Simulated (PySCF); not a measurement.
Species: C7H5ClF4.
SMILES with atom numbers: `[F:1][C:2]([F:3])=[C:4]([F:5])[C@@H:6]1[CH2:7][C@:8]12[CH2:9][C@@:10]2([F:11])[Cl:12]` (hydrogens: H13 on C6; H14, H15 on C7; H16, H17 on C9)

The same species was optimised twice, with GFN2-xTB and with PBE0-D3(BJ)/def2-SVP (PySCF), and the same property calculations (PySCF, gas phase) were run on both structures.

```json
{"coordinate": "F1–C2 (Å)", "GFN2-xTB": "1.324", "PBE0-D3(BJ)/def2-SVP": "1.307", "change": "-0.017"}
{"coordinate": "C2–F3 (Å)", "GFN2-xTB": "1.329", "PBE0-D3(BJ)/def2-SVP": "1.313", "change": "-0.016"}
{"coordinate": "C10–F11 (Å)", "GFN2-xTB": "1.357", "PBE0-D3(BJ)/def2-SVP": "1.344", "change": "-0.013"}
{"coordinate": "C4–F5 (Å)", "GFN2-xTB": "1.347", "PBE0-D3(BJ)/def2-SVP": "1.337", "change": "-0.010"}
{"coordinate": "C8–C10 (Å)", "GFN2-xTB": "1.470", "PBE0-D3(BJ)/def2-SVP": "1.461", "change": "-0.009"}
{"coordinate": "C6–C8 (Å)", "GFN2-xTB": "1.494", "PBE0-D3(BJ)/def2-SVP": "1.485", "change": "-0.009"}
{"coordinate": "C9–C10 (Å)", "GFN2-xTB": "1.506", "PBE0-D3(BJ)/def2-SVP": "1.499", "change": "-0.007"}
{"coordinate": "C2=C4 (Å)", "GFN2-xTB": "1.330", "PBE0-D3(BJ)/def2-SVP": "1.334", "change": "+0.004"}
{"coordinate": "C4–C6 (Å)", "GFN2-xTB": "1.472", "PBE0-D3(BJ)/def2-SVP": "1.468", "change": "-0.004"}
{"coordinate": "C7–C8 (Å)", "GFN2-xTB": "1.475", "PBE0-D3(BJ)/def2-SVP": "1.471", "change": "-0.004"}
{"coordinate": "C8–C9 (Å)", "GFN2-xTB": "1.491", "PBE0-D3(BJ)/def2-SVP": "1.493", "change": "+0.002"}
{"coordinate": "C10–Cl12 (Å)", "GFN2-xTB": "1.756", "PBE0-D3(BJ)/def2-SVP": "1.754", "change": "-0.002"}
{"coordinate": "C6–C7 (Å)", "GFN2-xTB": "1.521", "PBE0-D3(BJ)/def2-SVP": "1.521", "change": "0.000"}
{"coordinate": "C6–C8–C10 (°)", "GFN2-xTB": "136.3", "PBE0-D3(BJ)/def2-SVP": "134.7", "change": "-1.6"}
{"coordinate": "F1–C2–C4 (°)", "GFN2-xTB": "126.1", "PBE0-D3(BJ)/def2-SVP": "124.7", "change": "-1.4"}
{"coordinate": "F1–C2–F3 (°)", "GFN2-xTB": "111.0", "PBE0-D3(BJ)/def2-SVP": "112.3", "change": "+1.3"}
{"coordinate": "C8–C10–Cl12 (°)", "GFN2-xTB": "120.6", "PBE0-D3(BJ)/def2-SVP": "119.6", "change": "-1.0"}
{"coordinate": "C7–C8–C9 (°)", "GFN2-xTB": "138.8", "PBE0-D3(BJ)/def2-SVP": "139.7", "change": "+0.9"}
{"coordinate": "F11–C10–Cl12 (°)", "GFN2-xTB": "110.5", "PBE0-D3(BJ)/def2-SVP": "111.5", "change": "+1.0"}
{"coordinate": "C4–C6–C7 (°)", "GFN2-xTB": "119.0", "PBE0-D3(BJ)/def2-SVP": "119.9", "change": "+0.9"}
{"coordinate": "C9–C10–Cl12 (°)", "GFN2-xTB": "120.7", "PBE0-D3(BJ)/def2-SVP": "120.2", "change": "-0.5"}
{"coordinate": "C2–C4–C6–C7 (°)", "GFN2-xTB": "-146", "PBE0-D3(BJ)/def2-SVP": "-150", "change": "-4"}
```

Rotational constants: A = 1850, B = 371.6, C = 351.9 MHz (GFN2-xTB) against A = 1832, B = 381.0, C = 358.5 MHz (PBE0-D3(BJ)/def2-SVP). Point groups within 0.08 Å: C1 and C1.

On the GFN2-xTB structure: HOMO (eV) -7.21 [PBE0/pcSseg-1]; LUMO (eV) -0.08 [PBE0/pcSseg-1]; dipole (D) 1.42 [PBE0/pcSseg-1]; GIAO shielding of F1 (ppm) 273.4 [PBE0/pcSseg-1]; GIAO shielding of C2 (ppm) 18.5 [PBE0/pcSseg-1]; GIAO shielding of F3 (ppm) 301.8 [PBE0/pcSseg-1]; GIAO shielding of C4 (ppm) 50.1 [PBE0/pcSseg-1]; GIAO shielding of F5 (ppm) 376.6 [PBE0/pcSseg-1]; GIAO shielding of C6 (ppm) 165.9 [PBE0/pcSseg-1]; GIAO shielding of C7 (ppm) 171.9 [PBE0/pcSseg-1]; GIAO shielding of C8 (ppm) 158.8 [PBE0/pcSseg-1].

What do these properties become on the PBE0-D3(BJ)/def2-SVP structure?

| property | level | on GFN2-xTB | on PBE0-D3(BJ)/def2-SVP | change |
| --- | --- | --- | --- | --- |
| HOMO (eV) | PBE0/pcSseg-1 | -7.21 | -7.08 | +0.13 |
| LUMO (eV) | PBE0/pcSseg-1 | -0.08 | 0.00 | +0.08 |
| dipole (D) | PBE0/pcSseg-1 | 1.42 | 1.29 | -0.13 |
| energy, GFN2-xTB geometry as zero (kcal/mol) | PBE0/pcSseg-1 | 0.0 | -0.5 | -0.5 |
| GIAO shielding of F1 (ppm) | PBE0/pcSseg-1 | 273.4 | 279.0 | +5.6 |
| GIAO shielding of C2 (ppm) | PBE0/pcSseg-1 | 18.5 | 21.0 | +2.5 |
| GIAO shielding of F3 (ppm) | PBE0/pcSseg-1 | 301.8 | 306.7 | +4.9 |
| GIAO shielding of C4 (ppm) | PBE0/pcSseg-1 | 50.1 | 52.1 | +2.0 |
| GIAO shielding of F5 (ppm) | PBE0/pcSseg-1 | 376.6 | 379.4 | +2.8 |
| GIAO shielding of C6 (ppm) | PBE0/pcSseg-1 | 165.9 | 166.0 | +0.1 |
| GIAO shielding of C7 (ppm) | PBE0/pcSseg-1 | 171.9 | 170.9 | -1.0 |
| GIAO shielding of C8 (ppm) | PBE0/pcSseg-1 | 158.8 | 159.2 | +0.4 |

The heavy atoms differ by 0.054 Å rms after alignment. Among bonds between heavy atoms F1–C2 and C2–F3 change most and about equally (-0.017 to -0.016 Å). Changes are differences of the printed values. Neither structure is proved a minimum here.

Shape of the structure used: `[F:1][C:2]([F:3])=[C:4]([F:5])[C@@H:6]1[CH2:7][C@:8]12[CH2:9][C@@:10]2([F:11])[Cl:12]`: C2–C4–C6–C7 -150°.

Wall-clock times with 17 atoms in the input: PBE0/pcSseg-1 NMR shielding (2 runs), 32 to 58 s each on 1 to 2 threads; PBE0-D3(BJ)/def2-SVP geometry optimisation, 1.7 min on 2 threads. They ran on Intel Xeon Platinum 8488C (where recorded). The times give a sense of scale, and aren't a controlled comparison. Some hosts were shared with other jobs.
